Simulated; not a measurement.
Ligand exchange: C3H7Cl + BH(CH3)I → C2H4ClI + BH(CH3)2

Species: C3H7Cl (2-chloropropane) `CC(C)Cl`, singlet; BH(CH3)I, singlet; C2H4ClI `CC(Cl)I`, singlet; BH(CH3)2, singlet. The partners trade CH3 for I: C–CH3 and B–I bonds give way to C–I and B–CH3.

Shapes, held fixed at every level: PBE0-D4/def2-TZVP. Programs: an electronic-structure code. The zero-point and thermal change to 298 K, harmonic and unscaled (PBE0-D4/def2-TZVP), is -5.7 kJ/mol.

```tsv
level	kind	ΔH(298 K) (kJ/mol)	less CCSD(T)/def2-TZVPP	core time (sum over the molecules)
HF/def2-SVP	Hartree–Fock	+111.1	+18.3	–
SPW92/def2-TZVPP	LDA	+88.5	-4.3	12 s
PBE-D4/def2-TZVPP	GGA	+84.0	-8.8	24 s
r2SCAN0-D4/def2-TZVPP	global hybrid	+93.7	+0.9	45 s
wB97X-V/def2-TZVPP	range-separated hybrid	+89.8	-3.0	72 s
CCSD(T)/def2-SVP	coupled cluster or CI	+107.3	+14.5	33 s
CCSD(T)/def2-TZVPP	coupled cluster or CI	+92.8	0.0	23 min
```

The highest level, CCSD(T)/def2-TZVPP, gives ΔH(298 K) = +92.8 kJ/mol; the levels span +84.0 to +111.1. The column of differences is taken from that level and isn't an error. No measured value is set beside it here. For atoms past krypton def2 sets carry core potentials with scalar relativity. Outer-core shells of I are correlated in most correlated rows, in sets that cover them unevenly. Core time is wall time times threads, on shared x86 and Arm servers, and rough.

Run times: 28 timed runs behind this (inputs of 7 to 11 atoms) needed 0.75 s to 6.8 min of wall time each (median 4.5 s), on 2 to 4 threads of Arm Neoverse V1 (where recorded). For example: PBE-D4/def2-TZVPP single point (4 runs), 1.5 to 3.8 s each; PBE0-D4/def2-TZVP vibrational analysis (4 runs), 51 s to 3.4 min each. This isn't a like-for-like benchmark. Some hosts were shared with other jobs. The program was a development build.
